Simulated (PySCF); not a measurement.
# [Fe(NCO)4]-: what the settings change

[Fe(NCO)4]- holds Fe(III), d5, at total charge -1. The structure is a PBE0-D3(BJ)/def2-SVP geometry optimised for multiplicity 6; coordination tetrahedral, point group C3v, metal–donor distances 1.91 Å.

```
13

Fe    0.000    0.000    0.000
N     1.103    1.100    1.100
C     1.778    1.798    1.798
O     2.447    2.487    2.487
N     1.100   -1.100   -1.100
C     1.790   -1.790   -1.790
O     2.474   -2.474   -2.474
N    -1.100   -1.103    1.100
C    -1.798   -1.778    1.798
O    -2.487   -2.447    2.487
N    -1.100    1.100   -1.103
C    -1.798    1.798   -1.778
O    -2.487    2.487   -2.447
```

Method (PySCF 2.14, density fitting): CASSCF(5,5) with orbitals averaged over all microstates of the shell, strongly contracted NEVPT2 on the averaged canonical orbitals; basis x2c-TZVPall on the metal, x2c-SVPall elsewhere; spin-free X2C; IEF-PCM dichloromethane; spin-orbit coupling by state interaction with the mean-field operator over all roots.

Base run: NEVPT2 ground state 6A1, next 4A2 (from 4T1) at 23987, then 4E (from 4T1) at 23993 cm⁻¹, 10Dq(CASSCF) 6120, B(CASSCF) 1106, ζ 422 cm⁻¹, g 2.002 2.002 2.002, μeff(300 K) 5.92 μB.

Question: What happens with orbitals averaged over the highest spin alone?

Answer: NEVPT2 ground state 6A1, next 4E (from 4T1) at 25479, then 4A2 (from 4T1) at 25480 cm⁻¹, 10Dq(CASSCF) 6063, B(CASSCF) 1187, ζ 446 cm⁻¹, D -0.04 cm⁻¹, g 2.002 2.002 2.002, μeff(300 K) 5.92 μB.

NEVPT2 on the d shell alone tends to put d–d bands too high for such charged or covalently bound ions.

Of two timed runs behind this (inputs of 13 atoms), the shorter needed 35 s of wall time and the longer 37 s, on one thread of Arm Neoverse V1. The hosts were shared with other jobs.
